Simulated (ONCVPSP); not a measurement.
ytterbium ONCV: all-electron and pseudo phase curves

```json
{
 "Element": "ytterbium",
 "Generator": "ONCVPSP 4.0.1",
 "Type": "optimised norm-conserving Vanderbilt (ONCV)",
 "Functional": "LDA (Perdew-Zunger)",
 "Relativity": "scalar-relativistic",
 "Frozen core": "[Kr] 4d10 4f13",
 "Valence charge": "11",
 "Reference configuration": "5s2 5p6 5d1 6s2",
 "Partial waves": "5s+6s: rc 1.80 bohr, ncon 4, nbas 8, qcut 5.9 1/bohr, 3 projectors, debl 2.4 Ha; 5p: rc 2.10 bohr, ncon 4, nbas 7, qcut 6.2 1/bohr, 1 projector; 5d: rc 3.30 bohr, ncon 4, nbas 9, qcut 4.6 1/bohr, 1 projector",
 "Local potential": "polynomial inside 1.35 bohr (lpopt 5, dvloc0 0 Ha)",
 "Core correction": "Teter function, fcfact 6, rcfact 1.1"
}
```

The phase is arctan(r·R′/R) of the radial function R(r), unwrapped; energies in Ha, scanned from -4 to 5 Ha. A pole is an energy at which the radial function vanishes at the test radius. The pseudo phase is shifted by a multiple of π to meet the all-electron one at the reference energy, and phase errors are pseudo minus all-electron; the curves can meet again beyond the range given. Levels narrower than the energy grid can be missing from the lists of poles.

| channel | radius (bohr) | reference energy (Ha) | poles, all-electron | poles, pseudo | unbroken range about the reference energy with phases within 0.05 rad | phase error 1 Ha above the reference energy (rad) |
| --- | --- | --- | --- | --- | --- | --- |
| s | 1.83 | -0.17 | -1.71 | -1.71 | the whole range | +0.000 |
| p | 2.13 | -1.14 | -0.77, 4.79 | -0.77, 2.91 | below 0.3 | -0.015 |
| d | 3.35 | -0.07 | 0.12, 1.95, 5.00 | 0.12, 2.24 | below 0.5 | +0.202 |

Phases in the s channel:

```csv
E (Ha),all-electron,pseudo
-3.98,1.194,1.194
-3.74,1.147,1.147
-3.50,1.077,1.077
-3.26,0.961,0.961
-3.02,0.733,0.734
-2.78,0.199,0.199
-2.54,-0.681,-0.681
-2.30,-1.192,-1.192
-2.06,-1.413,-1.413
-1.82,-1.532,-1.532
-1.58,-1.608,-1.608
-1.34,-1.665,-1.665
-1.10,-1.713,-1.713
-0.86,-1.757,-1.757
-0.62,-1.801,-1.801
-0.38,-1.848,-1.848
-0.14,-1.901,-1.901
0.10,-1.966,-1.966
0.34,-2.049,-2.049
0.58,-2.162,-2.162
0.82,-2.325,-2.325
1.06,-2.570,-2.570
1.30,-2.924,-2.924
1.54,-3.351,-3.351
1.78,-3.726,-3.726
2.02,-3.990,-3.990
2.26,-4.164,-4.163
2.50,-4.281,-4.281
2.74,-4.365,-4.365
2.98,-4.427,-4.427
3.22,-4.474,-4.474
3.46,-4.512,-4.512
3.70,-4.544,-4.544
3.94,-4.570,-4.570
4.18,-4.592,-4.592
4.42,-4.612,-4.612
4.66,-4.629,-4.629
4.90,-4.644,-4.644
```

Time and hardware: the ONCVPSP run behind this needed 4.3 s of wall time on one thread (processor not recorded).
